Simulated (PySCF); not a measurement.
All of these have the formula C3H8O2Si2. Theory: TDDFT B3LYP/def2-SVPD, vertical, gas phase, core orbitals frozen in the response (PySCF 2.14.0, density-fitted response routines). Geometries: GFN2-xTB; one conformer of each isolated species. Triplets are in the Tamm–Dancoff approximation.

**Question.** Rank by computed S1–T1 gap, highest first.
A. `O=C/C=C\O[SiH2][SiH3]`
B. `[SiH]1(OC=CO1)C[SiH3]`
C. `O=C(O)C1[SiH2]C[SiH2]1`
D. `O=C(/C=C/[SiH3])O[SiH3]`

**Answer.** B (1.15 eV), D (0.85 eV), A (0.69 eV), C (0.40 eV).

| SMILES | S1−T1 (eV) | S1 (eV) | T1 (eV) | S1 mainly | T1 mainly | f(S1) |
| --- | --- | --- | --- | --- | --- | --- |
| [SiH3]C[SiH]1OC=CO1 | 1.15 | 5.21 | 4.07 | H→L+1 (94%) | H→L+3 (80%) | 0.000 |
| O=C(/C=C/[SiH3])O[SiH3] | 0.85 | 4.56 | 3.71 | H→L (98%) | H-1→L (95%) | 0.000 |
| O=C/C=C\O[SiH2][SiH3] | 0.69 | 3.76 | 3.07 | H-1→L (74%) | H→L (85%) | 0.004 |
| O=C(O)C1[SiH2]C[SiH2]1 | 0.40 | 5.82 | 5.42 | H→L+1 (94%) | H→L+1 (91%) | 0.000 |

H and L stand for HOMO and LUMO. For `[SiH3]C[SiH]1OC=CO1`, `O=C(/C=C/[SiH3])O[SiH3]` and `O=C/C=C\O[SiH2][SiH3]` the leading configurations of S1 and T1 differ. Singlets come from full response and triplets from the Tamm–Dancoff approximation.

Time and hardware: 4 timed runs behind this (TDDFT B3LYP/def2-SVPD; inputs of 15 atoms) needed 34 to 86 s of wall time each, on one thread of Arm Neoverse N1 or Arm Neoverse V1. The hosts were shared with other jobs, which can slow a run.
